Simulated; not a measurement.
Values are calculated unless marked as measured or tabulated.
The boron ion B3+, configuration [He] (the NIST ground configuration).

Level of theory: scalar-relativistic Kohn-Sham, SCAN, spin-polarised, spherical densities, finite nucleus; meta-GGA in the generalised Kohn-Sham scheme; Fermi nuclear charge, rms radius 2.406 fm (a radial shooting solver on a logarithmic mesh with Libxc functionals).

Energy parts (hartree):
total: -22.04023
kinetic: 22.01430
electron-nucleus: -46.90642
Hartree: 5.79855
exchange-correlation: -2.94665

Orbitals (lengths in bohr, moments of r in powers of bohr; r(90%) holds 90 % of the orbital's charge):
orbital,occ.,eigenvalue (hartree),<1/r>,<r^2>,r(90%),<r^4>
1s,2,-8.61427,4.691,0.1429,0.583,0.05321

The highest occupied level is 1s at -234.41 eV. For comparison, the ionisation energy in NIST's Atomic Spectra Database is 259.37 eV (theoretical). In exact Kohn-Sham theory the highest level is minus the ionisation energy, but local and semilocal functionals leave it too shallow, through self-interaction and a potential that decays too fast; potentials with the right tail come closer. The density falls to 0.001 e/bohr^3 at r = 1.22 bohr. Summed over all electrons, <r^2> = 0.2857 bohr^2, which gives a Langevin (diamagnetic) susceptibility term of -0.226 x 10^-6 cm^3/mol. The electron density at the nucleus is 70.65 e/bohr^3 (large components only).

Run time: the run behind this took 0.09 s of wall time on one thread (processor not recorded).
